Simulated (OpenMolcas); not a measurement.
Pa4+ with 6 ligands (chloride) in trigonal prismatic coordination (D3h), a polar angle of 55.0° against the regular 49.1°. A charge of +0.333 e stands 3.2 Å behind each ligand. Ligand basis ANO-RCC-VDZP.

```json
{
  "Program": "OpenMolcas 26.06",
  "Method": "CASSCF",
  "Basis": "ANO-RCC-VDZP [8s7p5d3f1g]",
  "Scalar Hamiltonian": "DKH2, point nucleus",
  "Active space": "1 electron in 7 orbitals (5f)",
  "State averaging": "2S+1 = 2 odd, 7 roots",
  "Spin-orbit coupling": "RASSI with atomic mean-field integrals over the reference wave functions"
}
```

All ligands move together. At R = 2.52 Å the width of the lowest J multiplet is 1870 cm-1, and at R = 2.8 Å it is 1006 cm-1.

A third run gives 1340 cm-1. What distance was it run at?

With a power law R^-n the two known points give n = -ln(1006 / 1870) / ln(2.8 / 2.52) = 5.88. Then R = 2.52 × (1870 / 1340)^(1/5.88) = 2.667 Å. The run was at 2.66 Å, so the estimate is off by +0.007 Å.

No measured value stands beside these numbers; the geometry is a model, was not optimised and need not be the one that this ion takes.

Run times: 3 timed runs behind this (inputs of 7 atoms) needed 1.9 to 2.1 min of wall time each, on one thread of Arm Neoverse V1. Launch command: `OMP_NUM_THREADS=1 MOLCAS_MEM=2457 MOLCAS_PROJECT=a pymolcas a.inp > a.log`. The hosts were shared with other jobs.
